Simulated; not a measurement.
Removal energies from the francium ion Fr12+, [Xe] 4f14 5d(3/2: 4, 5/2: 3), by Delta-SCF beside the eigenvalue of the level emptied. Calculated with a radial shooting solver on a logarithmic mesh with Libxc functionals: Dirac Kohn-Sham, PBE, spin-unpolarised, spherical densities, finite nucleus; Fermi nuclear charge, rms radius of each element as measured or else 0.836 A^(1/3) + 0.57 fm. Sub-shells are occupied by j as written (lower j first in brackets).

removed from,final configuration,Delta-SCF (eV),-eigenvalue (eV)
5d5/2,"[Xe] 4f14 5d(3/2: 4, 5/2: 2)",246.68,235.19
5d3/2,"[Xe] 4f14 5d(3/2: 3, 5/2: 3)",252.90,241.18
5p3/2,"[Kr] 4d10 4f14 5s2 5p(1/2: 2, 3/2: 3) 5d(3/2: 4, 5/2: 3)",331.95,319.17
5p1/2,"[Kr] 4d10 4f14 5s2 5p(1/2: 1, 3/2: 4) 5d(3/2: 4, 5/2: 3)",371.02,357.33

Run times: 5 timed runs behind this took 0.21 s of wall time each, on one thread (processor not recorded).
